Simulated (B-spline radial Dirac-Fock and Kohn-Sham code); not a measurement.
**Elastic scattering of 1.92 keV electrons by the free einsteinium atom**

These are calculated numbers from a radial atomic solver; the model is relativistic (Dirac) partial waves in the static field of the Dirac-Fock atom with Furness-McCarthy exchange, without polarisation or absorption potentials.

| θ (°) | dσ/dΩ (a₀²/sr) | Sherman function |
| --- | --- | --- |
| 5 | 70.6 | -0.001 |
| 10 | 13.5 | -0.003 |
| 15 | 4.00 | -0.004 |
| 20 | 1.87 | 0.007 |
| 25 | 1.09 | 0.026 |
| 30 | 0.696 | 0.037 |
| 35 | 0.467 | 0.025 |
| 40 | 0.320 | -0.016 |
| 45 | 0.225 | -0.080 |
| 50 | 0.168 | -0.133 |
| 55 | 0.138 | -0.127 |
| 60 | 0.127 | -0.051 |
| 65 | 0.123 | 0.056 |
| 70 | 0.118 | 0.153 |
| 75 | 0.104 | 0.228 |
| 80 | 0.0802 | 0.286 |
| 85 | 0.0509 | 0.316 |
| 90 | 0.0260 | 0.221 |
| 95 | 0.0154 | -0.342 |
| 100 | 0.0254 | -0.548 |
| 105 | 0.0549 | -0.334 |
| 110 | 0.0948 | -0.187 |
| 115 | 0.130 | -0.100 |
| 120 | 0.147 | -0.041 |
| 125 | 0.135 | 0.006 |
| 130 | 0.0982 | 0.054 |
| 135 | 0.0488 | 0.118 |
| 140 | 0.0101 | 0.199 |
| 145 | 0.00713 | -0.729 |
| 150 | 0.0594 | -0.234 |
| 155 | 0.173 | -0.126 |
| 160 | 0.337 | -0.079 |
| 165 | 0.524 | -0.051 |
| 170 | 0.697 | -0.031 |
| 175 | 0.820 | -0.015 |

The total elastic cross section is 9.15 a₀², the first transport cross section 1.60 a₀² and the second, weighted with (3/2) sin²θ, 1.56 a₀². The mean deflection is ⟨1 − cos θ⟩ = 0.174, and 7.3 % of the collisions scatter beyond 90°.

On this grid of angles the cross section has minima near 95°, 145°, from interference among the few low partial waves with large phase shifts.

Phase shifts modulo π (rad) for κ = −1 to −5: -1.403, -0.529, 0.639, -1.234, 0.332.
